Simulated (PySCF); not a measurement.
Dipole response of Po(2+) (polonium, charge +2)

[Xe] 4f14 5d10 6s2 6p2, high-spin 3P determinant. Computed with PySCF 2.14 in aug-cc-pVQZ-PP with one added diffuse shell each of s, p, d, f, g type with ECP60MDF (8s8p6d4f3g, 117 functions), with scalar relativity through the core potential. Coupled (time-dependent) response in atomic units; α is the mean over directions.

```json
{"method": "wB97M-V", "mean α (bohr³)": "16.30", "α xx, yy, zz": "15.28, 16.81, 16.81", "C₆ (like pair)": "125.2", "S(−4)": "56.33"}
```

S(−4) is the Cauchy moment in α(ω) = α(0) + S(−4) ω² + …

Spin-orbit coupling is absent.

α(iu) at wB97M-V:

```
u (hartree)  α(iu) (bohr³)
          0          16.30
     0.0500          16.16
      0.100          15.76
      0.200          14.38
      0.300          12.63
      0.500          9.360
      0.750          6.578
       1.00          4.895
       1.50          3.104
       2.00          2.192
       3.00          1.279
       5.00         0.5830
```

A single London oscillator, α(iu) = α/(1 + u²/ω²), gives C₆ = (3/4) ω α². Matching the computed C₆ needs ω = 4 × 125.2 / (3 × 16.30²) = 0.628 hartree.

For an ion, C₆ is the dispersion term alone; charge-induced terms of lower order in 1/R come first.

The components differ because the open shell of this determinant is not spherical; for a pure term their mean is the scalar polarisability.

Energies and moments cover only the electrons outside the core potential. Spin-orbit coupling is strong in this species (close to jj coupling), so the high-spin LS determinant is a model state, not a physical level.
